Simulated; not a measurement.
`FBOC[SiH3]` + H₂ → `BOC[SiH3]` + H–F  (hydrogenolysis of a B–F bond)

Program: an electronic-structure code. Geometries: PBE0-D4/def2-TZVP. ΔE: electronic, gas phase. CCSD(T)/CBS adds triple-zeta CCSD(T) − MP2 to the extrapolated MP2 energy (def2 sets, frozen cores). This one scheme is used for every species. DFT in def2-TZVPP. One conformer a species, not always the lowest.

`FBOC[SiH3]`:

Cartesian coordinates in Å:
```
F -1.892 -1.340 0.886
B -1.727 -1.049 -0.404
O -0.928 -0.045 -0.788
C -0.200 0.761 0.142
Si 1.638 0.314 0.101
H -2.302 -1.690 -1.229
H -0.341 1.804 -0.153
H -0.597 0.649 1.156
H 1.805 -1.113 0.479
H 2.185 0.531 -1.262
H 2.359 1.179 1.073
```

H₂:

Cartesian coordinates in Å:
```
H -0.001 0.200 -0.315
H 0.001 -0.200 0.315
```

`BOC[SiH3]`:

```xyz
11

B     1.258   -1.058   -1.290
O     1.123   -0.345   -0.163
C     0.191    0.726   -0.050
Si   -1.160    0.292    1.203
H     2.057   -1.948   -1.271
H     0.595   -0.792   -2.258
H     0.738    1.614    0.283
H    -0.251    0.956   -1.026
H    -1.901   -0.906    0.732
H    -0.558    0.014    2.531
H    -2.092    1.446    1.309
```

H–F:

```xyz
2

F     0.404   -0.207    0.073
H    -0.404    0.207   -0.073
```

(1) Is it downhill or uphill in electronic energy at CCSD(T)/CBS, and by how much? (Best estimate.)

(2) What do these levels give: PBE0-D4, PBE0, HF/def2-TZVPP, CCSD(T)/def2-TZVPP, HF/def2-QZVPP, CCSD/CBS(def2)? (Estimate.)

Largest T1 diagnostic among the species: 0.014.

## Answers

(1) The program gave: Uphill: ΔE = +127.3 kJ/mol.

(2) The calculation gave: PBE0-D4 128.9, PBE0 127.8, HF/def2-TZVPP 132.1, CCSD(T)/def2-TZVPP 129.5, HF/def2-QZVPP 132.0, CCSD/CBS(def2) 125.8 kJ/mol.

Wall-clock times of runs on species here (2 to 11 atoms): CCSD(T)/def2-QZVPP single point (2 runs), 0.15 to 0.75 s each on 2 threads; PBE0-D4/def2-TZVPP single point (4 runs), 0.05 to 3.6 s each on 2 to 4 threads; PBE0-D4/def2-TZVP relaxation (4 runs), 0.15 to 38 s each on 2 to 4 threads; CCSD(T)/def2-TZVPP single point (4 runs), 0.1 s to 7.7 min each on 2 to 4 threads. The processor was Arm Neoverse V1 (where recorded). Some hosts were shared, so the times are rough. The program was a development build.
